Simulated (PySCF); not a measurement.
Constitutional and geometric isomers with formula C2H7BO. All species are isolated molecules in the gas phase. One relaxed conformer stands for each flexible species; it need not be the lowest. Strings in code marks are SMILES.

The vertical ionisation energy (Delta-SCF) from two functionals at the same geometries (PBE0-D4/def2-TZVP), both in PySCF: PBE-D3(BJ)/def2-TZVP and B3LYP-D3(BJ)/def2-TZVP. B3LYP has the VWN-RPA correlation part, as in Gaussian. Delta-SCF ions had no search for a lower state. 

```csv
species,B3LYP-D3(BJ)/def2-TZVP (eV)
`B[C@@H](C)O`,10.18
`CB(C)O` (C–B–O–H torsion 2°),10.66
"`CCBO` (C–C–B–O torsion 0°, C–B–O–H torsion 0°)",10.66
`CBOC` (C–B–O–C torsion 180°),10.67
```

Task: What does PBE-D3(BJ)/def2-TZVP give for each?

Result: 
- `B[C@@H](C)O`: 9.89
- `CB(C)O` (C–B–O–H torsion 2°): 10.29
- `CCBO` (C–C–B–O torsion 0°, C–B–O–H torsion 0°): 10.25
- `CBOC` (C–B–O–C torsion 180°): 10.28
Over these rows, drawn at random from the members with no instability flagged (it was tested for open shells, ions and some series alone), PBE minus B3LYP-D3(BJ): mean -0.36 eV, from -0.40 eV to -0.29 eV.
